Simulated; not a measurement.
**Cost against result**

Saddle point of CH8AlNSi, singlet (CH₈AlNSi ([CH3][Al]([NH2])[SiH3]) → CH₄AlN ([CH3][Al][NH]) + SiH₄; bonds formed: Si2–H4; bonds broken: Al1–Si2, N3–H4), PBE0-D4/def2-TZVP structure:

```json
{"atom": "Al1", "x (Å)": "-0.8632", "y (Å)": "0.2981", "z (Å)": "-0.4223"}
{"atom": "Si2", "x (Å)": "1.2870", "y (Å)": "-1.3356", "z (Å)": "0.2513"}
{"atom": "N3", "x (Å)": "-1.5326", "y (Å)": "-0.9165", "z (Å)": "-1.3637"}
{"atom": "H4", "x (Å)": "-0.1157", "y (Å)": "-1.3303", "z (Å)": "-0.6680"}
{"atom": "C5", "x (Å)": "-0.4646", "y (Å)": "1.9470", "z (Å)": "0.5223"}
{"atom": "H6", "x (Å)": "1.5987", "y (Å)": "-2.7810", "z (Å)": "0.1137"}
{"atom": "H7", "x (Å)": "2.4120", "y (Å)": "-0.5327", "z (Å)": "-0.3013"}
{"atom": "H8", "x (Å)": "1.1520", "y (Å)": "-1.0112", "z (Å)": "1.7000"}
{"atom": "H9", "x (Å)": "-2.3051", "y (Å)": "-1.1727", "z (Å)": "-1.9569"}
{"atom": "H10", "x (Å)": "-1.1638", "y (Å)": "2.7299", "z (Å)": "0.2144"}
{"atom": "H11", "x (Å)": "0.5502", "y (Å)": "2.2924", "z (Å)": "0.3073"}
{"atom": "H12", "x (Å)": "-0.5550", "y (Å)": "1.8125", "z (Å)": "1.6030"}
```

Barriers are electronic and count from the start structure reached by relaxing down the imaginary mode.

Program: an electronic-structure code. Basis: as named in each row. Cores are frozen in the correlated methods. B3LYP uses VWN-RPA correlation. Extrapolation: Hartree–Fock as exp(−7.88 √X), correlation as X^−2.97.

Times are rough, for one single point on 4 threads of a shared host (Intel Xeon).

The estimate by CCSD(T) at an estimated basis limit (MP2 extrapolated from triple and quadruple zeta, plus CCSD(T) − MP2 in triple zeta) is 75.46 kcal/mol.

```
      method       basis  time (s)  barrier (kcal/mol)  method less estimate
          HF      STO-3G   under 1              154.06                 78.59
      PBE-D4      STO-3G   under 1              103.69                 28.23
       SPW92    def2-SVP   under 1               67.63                 -7.83
    B3LYP-D4       6-31G         1               86.14                 10.67
      PBE-D4    def2-SVP         1               69.83                 -5.63
     PBE0-D4    def2-SVP         2               77.73                  2.27
       SPW92  def2-TZVPP         2               65.47                -10.00
      PBE-D4  def2-TZVPP         3               67.97                 -7.49
     BLYP-D4  def2-TZVPP         3               68.22                 -7.24
    BHLYP-D4  def2-TZVPP         4               82.05                  6.59
    B3LYP-D4  def2-TZVPP         5               74.14                 -1.32
     PBE0-D4  def2-TZVPP         6               75.16                 -0.30
CAM-B3LYP-D4  def2-TZVPP         6               77.60                  2.13
     wB97M-V    def2-SVP         6               79.05                  3.59
   r2SCAN-D4  def2-TZVPP         6               71.78                 -3.68
     CCSD(T)    def2-SVP         6               79.93                  4.47
  r2SCAN0-D4  def2-TZVPP         7               76.95                  1.48
      B2PLYP  def2-TZVPP        10               74.32                 -1.14
    PBE-QIDH  def2-TZVPP        10               77.75                  2.29
  RPA on PBE  def2-TZVPP        10               75.01                 -0.46
     wB97X-V  def2-TZVPP        11               79.30                  3.83
      B97M-V  def2-TZVPP        12               75.35                 -0.11
     wB97M-V  def2-TZVPP        12               76.29                  0.83
         MP2  def2-QZVPP        42               73.04                 -2.42
     CCSD(T)  def2-TZVPP       110               76.44                  0.98
```

All methods are single points on the PBE0-D4 structures.

T1 diagnostic: at most 0.021.

Labels in which every atom is bracketed show which atoms are joined, not bond orders.
